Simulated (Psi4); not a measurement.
CdSe (SMILES [Se]=[Cd]), singlet, at a GFN2-xTB geometry (such geometries of metal compounds can be far from the true shape) (core potentials on Cd).

Input for Psi4:
```
memory 2 GB

molecule mol {
0 1
  Cd   -0.000000   -0.000000   -0.959416
  Se    0.000000    0.000000    1.354470
}

set basis def2-svpd
set reference rks

energy('b3lyp5')
print_variables()
```

**Question.** What does this run give for the total energy, number of basis functions, dipole moment, nuclear repulsion energy?

**Answer.** 
The total energy is -2568.851646 Ha and the number of basis functions is 75. The dipole moment comes out as 5.39 D and the nuclear repulsion energy is 155.5135 Eh.
